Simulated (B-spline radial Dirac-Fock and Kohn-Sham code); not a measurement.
## Core and valence levels of Mt⁷⁶⁺

System: Mt⁷⁶⁺, [Ar] 3d10 4s2 4p3 (predicted ground configuration); nuclear rms radius 6.0196 fm (A = 277).

Input file task.json (cfg lists n, l and occupation; rrms is the nuclear radius in fm):

```json
{"items": [{
  "Z": 109,
  "q": 76,
  "cfg": [[1, 0, 2], [2, 0, 2], [2, 1, 6], [3, 0, 2], [3, 1, 6], [3, 2, 10], [4, 0, 2], [4, 1, 3]],
  "A": 277,
  "rrms": 6.0196,
  "do": ["binding"]
}]}
```

Run with: `python xray_run.py task.json out`

Level of theory: Dirac-Fock ΔSCF + Breit + QED; a radial atomic solver. Electron correlation is not included. Energies are counted from the vacuum level. Subshells whose hole state is unreliable or did not converge are left out.

All terms are in eV, carry their sign (relaxation lowers the binding energy) and add up to the binding energy; ⟨r⟩ is the mean radius of the orbital in the initial state.

```csv
subshell,−ε (Koopmans),relaxation,Breit,QED,binding energy,⟨r⟩ (bohr)
1s,184213.4,-74.17,-888.61,-477.50,182773.1,0.010
2s,41394.3,-26.71,-124.24,-89.72,41153.6,0.042
2p3/2,31026.4,-23.90,-91.88,-13.57,30897.0,0.046
3s,14750.4,-5.44,-29.36,-21.20,14694.4,0.110
3p3/2,11933.7,-4.42,-20.65,-4.33,11904.3,0.123
3d3/2,11249.2,-6.31,-19.81,0.99,11224.1,0.105
3d5/2,10829.3,-5.44,-13.61,0.08,10810.4,0.111
4s,7169.0,-0.65,-10.28,-7.26,7150.8,0.221
4p,6413.9,-0.60,-9.90,-1.57,6401.8,0.245
```

For the deepest level, K (1s), the Breit terms make up -0.486 % of the binding energy, QED -0.261 % and orbital relaxation -0.041 %.

Spin-orbit splittings: 3d 413.7 eV.

Going to the tabulated ground configuration of the next ion removes an electron from N2,3 (4p), computed at 6401.8 eV. NIST lists 6130 ± 110 eV as the ionisation energy of this species (theoretical), -271.81 eV from the computed value. Where a p, d or f shell is open in either ion the computed value averages over both j values and all terms, while the table refers to the lowest levels; that difference holds spin-orbit splitting (largest in heavy or highly charged ions), term energies where several electrons share open shells, and correlation, and it can reach 10 % or more.
